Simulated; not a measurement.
Trial structure: H8O2Si3 (intended: SMILES O[SiH2][Si@H](O)[SiH3]), all coordinates scaled by 1.20.

```xyz
13

O      2.0532     1.8159    -1.0084
Si     2.1330     0.1531     0.2039
Si    -0.1474    -1.2352    -0.0322
O     -0.4040    -1.8178    -1.9912
Si    -2.1982     0.3151     0.7232
H      1.1770     2.4774    -0.5535
H      2.3407     0.6546     1.8829
H      3.4898    -0.8644    -0.2820
H     -0.0768    -2.6622     1.0027
H     -0.4382    -0.8019    -2.6068
H     -1.9645     0.8152     2.3989
H     -2.2596     1.7411    -0.3140
H     -3.7050    -0.5909     0.5767
```
Charge 0, spin multiplicity 1.

Method: B3LYP (VWN5)/def2-TZVP, restricted as run.

After 13 energy evaluations the energy has fallen by 172.1 kcal/mol and the intended bonds are there. Against the start: Newly counted as bonds: O1–H6 (1.19 → 0.96 Å), Si2–Si3 (2.68 → 2.37 Å), Si2–H7 (1.76 → 1.49 Å), Si2–H8 (1.76 → 1.48 Å), Si3–Si5 (2.68 → 2.37 Å), Si3–H9 (1.76 → 1.49 Å), O4–H10 (1.19 → 0.96 Å), Si5–H11 (1.76 → 1.49 Å), and likewise Si5–H12 and Si5–H13. The end point (C1): minimum.

Final geometry:
Bonds (Å): O1–Si2 1.665, O1–H6 0.961, Si2–Si3 2.368, Si2–H7 1.490, Si2–H8 1.482, Si3–O4 1.668, Si3–Si5 2.365, Si3–H9 1.486, O4–H10 0.961, Si5–H11 1.487, Si5–H12 1.488, Si5–H13 1.484; angles (°): Si2–O1–H6 118.4, O1–Si2–Si3 111.5, O1–Si2–H7 111.1, O1–Si2–H8 104.8, Si3–Si2–H7 109.4, Si3–Si2–H8 111.2, H7–Si2–H8 108.9, Si2–Si3–O4 111.8, Si2–Si3–Si5 110.9, Si2–Si3–H9 109.2, O4–Si3–Si5 111.5, O4–Si3–H9 105.2, Si5–Si3–H9 108.0, Si3–O4–H10 118.0, Si3–Si5–H11 109.9, Si3–Si5–H12 110.4, Si3–Si5–H13 112.1, H11–Si5–H12 107.6, H11–Si5–H13 108.7, H12–Si5–H13 108.0.

Bonds are judged by distance (1.2 times the sum of covalent radii, 1.32 for bridging hydrogen, 1.5 where pieces are held stiffly; atoms across a flat four-ring of two O, N, S or halogen bridges, and doubly bridged s-block atoms, are not joined).
